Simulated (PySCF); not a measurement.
Ionisation energy of Es by level of theory

Es [Rn] 5f11 7s2 [5f5/2^6 5f7/2^5, M_J = 15/2] → Es⁺ [Rn] 5f11 7s1 [5f5/2^6 5f7/2^5 7s1/2^1, M_J = 8], as a difference of total energies. Calculation: PySCF 2.14, in dyall-v2z (26s23p17d12f2g, 282 functions); the two-component X2C-1e Hamiltonian. Correlated levels: [Kr] 4d10 4f14 frozen; the 180 highest virtual spinors dropped. "Screened" scales the spin-orbit matrix elements by Boettger's factors to mimic the two-electron term; Breit and QED terms are absent.

```
                    method  ionisation energy (eV)  error (eV)
           GHF (spin-free)                   5.178      -1.190
          GMP2 (spin-free)                   6.397      +0.029
 GHF (screened spin-orbit)                   5.207      -1.161
GMP2 (screened spin-orbit)                   6.426      +0.058
```

Reference: 6.368 eV (measured; NIST Atomic Spectra Database, ionization energies).

The spin-free rows relax to the high-spin LS determinant and lack the spin-orbit shift.

The labels give the starting determinants; with spin-orbit coupling the two ends relaxed to ⟨J²⟩ = 63.77, ⟨L²⟩ = 43.84, ⟨S²⟩ = 4.14 and ⟨J²⟩ = 72.01, ⟨L²⟩ = 43.76, ⟨S²⟩ = 6.32.
